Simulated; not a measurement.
(H2Al-mu-OMe)2 (C₂H₁₀Al₂O₂), relaxed as a singlet with RKS PBE-D4/def2-SVP, starting from the GFN2-xTB geometry. Force threshold 0.02 eV/Å.

Start:

```tsv
atom	x (Å)	y (Å)	z (Å)
Al1	-0.1507	-0.2891	-1.2928
H2	-0.2135	-1.7783	-1.6935
H3	-0.2510	0.8788	-2.2966
O4	1.2146	0.0189	-0.1012
C5	2.6116	0.0396	-0.3415
Al6	0.1599	0.3196	1.3721
H7	0.2155	1.8112	1.7651
H8	0.2621	-0.8544	2.3689
O9	-1.2047	0.0104	0.1811
C10	-2.6163	-0.0583	0.2941
H11	2.7949	-0.0910	-1.4106
H12	3.0991	-0.7674	0.2080
H13	3.0318	0.9933	-0.0177
H14	-3.0334	0.9424	0.4165
H15	-2.8908	-0.6651	1.1585
H16	-3.0292	-0.5105	-0.6105
```

**Question.** Estimate the energy that the relaxation releases and the steps that it takes.

**Answer.** 0.26 eV, in 19 steps; 9.5 s on 4 threads of AMD EPYC 9R45 on a shared host. The force fell under the threshold at step 11, but the optimiser went on and released 0.002 eV more. No frequencies were taken in this run, so the end may be a saddle point.

**Question.** Does the start keep its bonding?

**Answer.** By distances, no bond broke or formed. The bond that changes most is Al1–H3, from 1.54 to 1.60 Å (atoms count from 1).

**Question.** Predict the relaxed structure.

**Answer.** 
Cartesian coordinates in Å:
```
Al -0.162 -0.326 -1.388
H -0.582 -1.818 -1.791
H 0.083 0.813 -2.487
O 1.202 -0.191 -0.096
C 2.585 0.080 -0.318
Al 0.161 0.327 1.387
H 0.582 1.820 1.786
H -0.084 -0.812 2.485
O -1.202 0.191 0.095
C -2.585 -0.081 0.320
H 2.752 0.381 -1.374
H 3.196 -0.821 -0.101
H 2.924 0.912 0.335
H -3.186 0.845 0.201
H -2.736 -0.479 1.346
H -2.949 -0.842 -0.402
```
Bond lengths (bridged metal pairs left out): 4 × Al–O 1.88 Å; 2 × C–O 1.43 Å; 6 × C–H 1.11 Å; 4 × Al–H 1.60 Å.
